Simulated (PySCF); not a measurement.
Excitations are Tamm–Dancoff values on a coarser integration grid. The basis has no diffuse functions, so Rydberg states are missing or too high.

Cartesian coordinates (Å):
```xyz
8

C      1.5338    -0.4282     0.2055
C      0.2503    -0.1857    -0.0309
Si    -1.0749     0.9375    -0.5049
Si    -1.2168    -1.3186    -0.6167
H      1.9432    -1.4364     0.1858
H      2.2404     0.3649     0.4361
H     -1.5314     2.2000     0.1497
H     -2.1231    -0.1515     0.2122
```
Charge 0, spin multiplicity 1.

Question: What is the computed vertical ionisation energy (Delta-SCF), S1 oscillator strength, T1 excitation (TDA), HOMO–LUMO gap and LUMO (PBE0-D4/def2-TZVP run with PySCF 2.14.0)?

Answer: 
```json
{
 "vertical ionisation energy (Delta-SCF)": "7.99 eV",
 "S1 oscillator strength": "0.022",
 "T1 excitation (TDA)": "1.65 eV",
 "HOMO–LUMO gap": "3.68 eV",
 "LUMO": "-2.47 eV"
}
```
